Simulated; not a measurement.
Problem. Charge is removed step by step from the 3d down level of I+, starting from [Ar] 3d(up 5, down 5) 4s2 4p6 4d10 5s2 5p4. Method: scalar-relativistic Kohn-Sham, LDA (Slater exchange, Perdew-Wang correlation), spin-polarised, spherical densities, finite nucleus; open shells are filled with parallel spins first (spin-orbit coupling, left out, can overturn this in heavy ions); Fermi nuclear charge, rms radius 4.75 fm; computed with a radial shooting solver on a logarithmic mesh with Libxc functionals. At the starting occupation the eigenvalue is -615.75 eV. Estimate the energy to remove one whole electron from this level, the eigenvalue at the end, and how far E(n) bends from a straight line.

Solution. Delta-SCF 638.83 eV; final eigenvalue -663.46 eV; the deviation from the straight line is -5.961 eV at 0.5 electron removed, the largest on the grid computed. Slater's transition state (half an electron removed) gives 639.29 eV. Integrating minus the eigenvalue over the occupation (Janak's theorem) gives 639.39 eV. In this scalar-relativistic scheme the density is built from large components alone, so the theorem holds only approximately. The mean slope of the eigenvalue, de/dn, is 47.7 eV per electron.

Run times: 5 timed runs behind this took 0.24 to 0.26 s of wall time each (median 0.25 s), on one thread (processor not recorded).
